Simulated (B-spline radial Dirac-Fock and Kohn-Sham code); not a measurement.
X-ray scattering factor of Fr⁴⁷⁺

System: the Fr⁴⁷⁺ ion, [Kr] 4d4.

Level of theory: relativistic Hartree-Fock (Dirac-Fock) wave functions, averaged over the configuration; a B-spline atomic structure program. f₀ is the Fourier transform of the spherical electron density, S the Waller-Hartree incoherent function, and s = sin θ/λ. The electron scattering factor follows from the Mott-Bethe formula f_e = 0.023934 Å⁻¹·(Z − f₀)/s².

```csv
s (Å⁻¹),f₀,S,f_e (Å)
0,40.000,0.000,–
0.05,39.963,0.033,450.316
0.1,39.851,0.132,112.845
0.15,39.667,0.296,50.350
0.2,39.411,0.521,28.475
0.25,39.087,0.805,18.348
0.3,38.697,1.144,12.845
0.35,38.244,1.532,9.526
0.4,37.733,1.965,7.370
0.45,37.168,2.437,5.890
0.5,36.555,2.942,4.829
0.6,35.202,4.030,3.444
0.7,33.719,5.187,2.602
0.8,32.149,6.374,2.051
0.9,30.536,7.564,1.668
1,28.918,8.734,1.390
1.1,27.330,9.871,1.180
1.2,25.799,10.968,1.017
1.4,22.992,13.031,0.782
1.6,20.589,14.921,0.621
1.8,18.595,16.641,0.505
2,16.956,18.196,0.419
2.5,13.886,21.415,0.280
3,11.510,23.926,0.201
3.5,9.471,26.013,0.151
4,7.809,27.802,0.118
5,5.746,30.656,0.078
6,4.788,32.746,0.055
```

f₀ starts at the number of electrons, 40, and has fallen to half at s ≈ 1.66 Å⁻¹. The sum of ⟨r²⟩ over the electrons is 2.022 bohr². For an ion f_e diverges as s goes to zero, because of the net charge.

Values without a named source are computed, but for edge energies of neutral atoms, which are taken from tables.
